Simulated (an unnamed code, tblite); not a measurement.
Removing and adding an electron: NbS(OiPr)3 (C9H21NbO3S). Total charge 0; singlet. Geometry: PBE-D4/def2-SVP. The unnamed code, gas phase; energy differences of separate SCF runs; the oxidised species was run as a doublet alone; the reduced species was run as a doublet alone.

```xyz
35

Nb   -0.239   -0.067    0.265
S     0.980    0.155   -1.539
O    -0.377   -1.899    0.707
C     0.056   -3.221    0.373
C     1.574   -3.317    0.507
C    -0.445   -3.591   -1.021
H    -0.421   -3.892    1.124
H     2.065   -2.638   -0.221
H     1.922   -4.351    0.313
H     1.896   -3.028    1.528
H    -1.549   -3.504   -1.076
H    -0.001   -2.911   -1.778
H    -0.165   -4.633   -1.276
O    -1.962    0.645   -0.049
C    -2.790    1.344   -0.982
C    -2.993    0.491   -2.232
C    -2.184    2.713   -1.285
H    -3.770    1.483   -0.469
H    -2.021    0.319   -2.739
H    -3.678    0.994   -2.944
H    -3.429   -0.493   -1.967
H    -2.042    3.293   -0.352
H    -1.198    2.592   -1.779
H    -2.845    3.296   -1.958
O     0.586    0.870    1.684
C     1.704    1.675    2.068
C     1.704    2.974    1.265
C     2.995    0.874    1.909
H     1.549    1.910    3.146
H     1.833    2.754    0.185
H     2.531    3.638    1.590
H     0.748    3.518    1.402
H     2.949   -0.063    2.500
H     3.151    0.610    0.843
H     3.868    1.462    2.258
```

In the def2 sets Nb takes a core potential; there is no spin–orbit coupling. The xTB rows come from tblite. Single mean-field runs in def2-TZVP are fitted with def2-universal-jkfit. HOMO above LUMO, or a gap near zero within one spin, warns that the state may not be the lowest or that an electron is smeared out.

(1) Estimate orbital energies and vertical ionisation energies and electron affinities at: GFN1-xTB; GFN2-xTB; PBE-D4/def2-TZVP; PBE0-D4/def2-TZVP; r2SCAN0-D4/def2-TZVP.

Results:

(1) 
```
               level  −HOMO (eV)  vertical IE (eV)  −LUMO (eV)  vertical EA (eV)  HOMO–LUMO gap (eV)  IE − EA (eV)                                                                   remarks
            GFN1-xTB       10.42             12.97        8.04              5.55                2.38          7.42                                                                         –
            GFN2-xTB       10.29             12.64        7.15              4.62                3.14          8.02                                                                         –
    PBE-D4/def2-TZVP        5.98                 –        2.03             -0.37                3.95             –  HOMO above zero (-1 doublet), gap within one spin near zero (-1 doublet)
   PBE0-D4/def2-TZVP        7.14              8.73        1.30             -0.09                5.84          8.82                                              HOMO above zero (-1 doublet)
r2SCAN0-D4/def2-TZVP        7.32              8.75        1.24             -0.03                6.07          8.78                                              HOMO above zero (-1 doublet)
```

Relaxing the oxidised species (PBE-D4/def2-SVP) changes its energy by -0.76 eV at PBE0-D4/def2-TZVP, so the adiabatic ionisation energy to this nearest minimum is 7.96 eV.  Run but left out: PBE-D4/def2-TZVP (charge +1 doublet: an occupied level 0.02 eV above an empty one).   A HOMO above zero means that the electron is unbound at that level or that self-interaction error raises the level; the energy of removing that electron tells which. Raw xTB energy differences between charge states are shifted by several eV; the methods need an empirical correction for them. Sets without diffuse functions give affinities that are too small. A negative affinity means that the extra electron isn't bound; its size then hangs on the basis.

Wall time of the runs with 35 atoms in the input: PBE-D4/def2-TZVP single point in the unnamed code (2 runs), 7 to 8.5 s each on one NVIDIA H100 GPU, with 2 threads; PBE0-D4/def2-TZVP single point in the unnamed code (4 runs), 5.5 to 12 s each on one NVIDIA H100 GPU, with 2 threads; r2SCAN0-D4/def2-TZVP single point in the unnamed code (3 runs), 7 to 21 s each on one NVIDIA H100 GPU, with 2 threads. They ran on 2 threads of AMD EPYC 7R13, plus one NVIDIA H100 GPU. Each time covers all that its run computed. The hosts and some GPUs were shared with other jobs. The unnamed code was a development build.
